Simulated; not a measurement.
Values are calculated unless marked as measured or tabulated.
Mt37+, 72 electrons, occupied as [Kr] 4d10 4f14 5s2 5p(1/2: 1, 3/2: 4) 5d(3/2: 4, 5/2: 1) (not the ground configuration).

Level of theory: Dirac Kohn-Sham, BLYP, spin-unpolarised, spherical densities, finite nucleus; Fermi nuclear charge, rms radius 6.02 fm (estimated from 0.836 A^(1/3) + 0.57 fm) (a radial shooting solver on a logarithmic mesh with Libxc functionals).

Energy parts (hartree):
total: -43290.9265
kinetic: 60206.0715
electron-nucleus: -115038.9803
Hartree: 12156.3695
exchange-correlation: -614.3873

Orbitals (lengths in bohr, moments of r in powers of bohr):
[
 {"orbital": "1s1/2", "occ.": "2", "eigenvalue (hartree)": "-6579.306", "<r^4>": "7.434e-08"},
 {"orbital": "2s1/2", "occ.": "2", "eigenvalue (hartree)": "-1355.026", "<r^4>": "9.087e-06"},
 {"orbital": "2p1/2", "occ.": "2", "eigenvalue (hartree)": "-1320.069", "<r^4>": "4.805e-06"},
 {"orbital": "2p3/2", "occ.": "4", "eigenvalue (hartree)": "-978.3131", "<r^4>": "0.00001327"},
 {"orbital": "3s1/2", "occ.": "2", "eigenvalue (hartree)": "-392.7027", "<r^4>": "0.0003245"},
 {"orbital": "3p1/2", "occ.": "2", "eigenvalue (hartree)": "-375.7208", "<r^4>": "0.0002631"},
 {"orbital": "3p3/2", "occ.": "4", "eigenvalue (hartree)": "-293.4117", "<r^4>": "0.0005457"},
 {"orbital": "3d3/2", "occ.": "4", "eigenvalue (hartree)": "-266.7503", "<r^4>": "0.0003297"},
 {"orbital": "3d5/2", "occ.": "6", "eigenvalue (hartree)": "-252.1801", "<r^4>": "0.0003981"},
 {"orbital": "4s1/2", "occ.": "2", "eigenvalue (hartree)": "-140.8719", "<r^4>": "0.005995"},
 {"orbital": "4p1/2", "occ.": "2", "eigenvalue (hartree)": "-132.6436", "<r^4>": "0.005784"},
 {"orbital": "4p3/2", "occ.": "4", "eigenvalue (hartree)": "-109.0570", "<r^4>": "0.01071"},
 {"orbital": "4d3/2", "occ.": "4", "eigenvalue (hartree)": "-96.20761", "<r^4>": "0.01009"},
 {"orbital": "4d5/2", "occ.": "6", "eigenvalue (hartree)": "-92.23866", "<r^4>": "0.01170"},
 {"orbital": "4f5/2", "occ.": "6", "eigenvalue (hartree)": "-75.47915", "<r^4>": "0.009338"},
 {"orbital": "4f7/2", "occ.": "8", "eigenvalue (hartree)": "-74.30115", "<r^4>": "0.009989"},
 {"orbital": "5s1/2", "occ.": "2", "eigenvalue (hartree)": "-64.78135", "<r^4>": "0.07395"},
 {"orbital": "5p1/2", "occ.": "1", "eigenvalue (hartree)": "-61.02677", "<r^4>": "0.07838"},
 {"orbital": "5p3/2", "occ.": "4", "eigenvalue (hartree)": "-53.32366", "<r^4>": "0.1288"},
 {"orbital": "5d3/2", "occ.": "4", "eigenvalue (hartree)": "-47.59395", "<r^4>": "0.1464"},
 {"orbital": "5d5/2", "occ.": "1", "eigenvalue (hartree)": "-46.30200", "<r^4>": "0.1637"}
]

The highest occupied level is 5d5/2 at -1259.9 eV. The electron density at the nucleus is 2.674e+07 e/bohr^3. Summed over all electrons, <r^2> = 6.405 bohr^2, which gives a Langevin (diamagnetic) susceptibility term of -5.07 x 10^-6 cm^3/mol.

The run behind this took 0.18 s of wall time on one thread (processor not recorded).
